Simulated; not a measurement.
Correlation energies from several functionals, in hartree. Species: Cr [Ar] 3d5 4s1; B3+ [He]; O4+ [He] 2s2; He+ 1s1; Og [Rn] 5f14 6d10 7s2 7p6. All-electron calculation, non-relativistic Kohn-Sham, PBE, spin-polarised, spherical densities, point nucleus. Program: a radial shooting solver on a logarithmic mesh with Libxc functionals. Every spin shell is full or empty, so the densities are truly spherical. Functionals are evaluated on that one density, not self-consistently.

| functional | Cr | B3+ | O4+ | He+ | Og |
|---|---|---|---|---|---|
| PW92 | -1.9372 | -0.16252 | -0.30772 | -0.029360 | -12.886 |
| VWN5 | -1.9469 | -0.16340 | -0.30914 | -0.029302 | -12.934 |
| Chachiyo | -1.9004 | -0.15938 | -0.30179 | -0.029135 | -12.761 |
| P86 | -1.1169 | -0.052683 | -0.12123 | 0.0024122 | -8.7845 |
| PW91 | -1.0736 | -0.055216 | -0.11696 | -0.0072057 | -8.3903 |
| TPSS | -0.98359 | -0.047363 | -0.10277 | 0 | -7.8527 |
| SCAN | -0.99195 | -0.042301 | -0.10284 | 0 | -7.9069 |
| r2SCAN | -1.0007 | -0.042301 | -0.10319 | 0 | -7.9113 |
| Tao-Mo | -0.92415 | -0.032182 | -0.079326 | 0 | -7.7220 |

Time and hardware: 5 timed runs behind this took 0.08 to 0.42 s of wall time each (median 0.1 s), on one thread (processor not recorded).
